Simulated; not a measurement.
Gas-phase electronic energies from the program, PBE0-D4/def2-TZVP geometries. CCSD(T)/CBS adds triple-zeta CCSD(T) − MP2 to the extrapolated MP2 energy (def2 sets, frozen cores). This one scheme is used for every species. DFT in def2-TZVPP. B3LYP here is the variant with VWN-RPA as its local correlation; programs differ in this. Each species was taken in one conformer, which may not be the lowest.

Consider the cleavage of the Si–Al bond: `C=C(F)[SiH2][AlH2]` + NH₃ → `C=C(F)[SiH2]N` + `[AlH3]`.

```json
{"species": "`C=C(F)[SiH2][AlH2]`", "B3LYP energy (Eh)": "-711.67433"}
{"species": "NH₃", "B3LYP energy (Eh)": "-56.58862"}
{"species": "`C=C(F)[SiH2]N`", "B3LYP energy (Eh)": "-524.04817"}
{"species": "`[AlH3]`", "B3LYP energy (Eh)": "-244.23308"}
```

(1) Work out ΔE.

Largest T1 diagnostic among the species: 0.013.

## Answers

(1) ΔE = (-524.04817) + (-244.23308) − (-711.67433) − (-56.58862) = -0.01830 Eh = -0.50 eV. CCSD(T)/CBS gives -0.46 eV.

From PBE to PBE0 (25 % exact exchange), in def2-TZVPP and without D4, ΔE moves by −0.07 eV. In def2-TZVPP, CCSD(T) changes the Hartree–Fock value by +0.23 eV (the triples alone add +0.03 eV) and MP2 changes it by +0.14 eV.

Wall times of runs on species here (4 to 11 atoms): PBE0-D4/def2-TZVPP single point (4 runs), 0.35 to 3.2 s each; CCSD(T)/def2-TZVPP single point (4 runs), 0.85 s to 2.1 min each. They ran on 2 to 4 threads of AMD EPYC 7R13 or Arm Neoverse V1 (where recorded). Some hosts were shared, and the program was a development build.
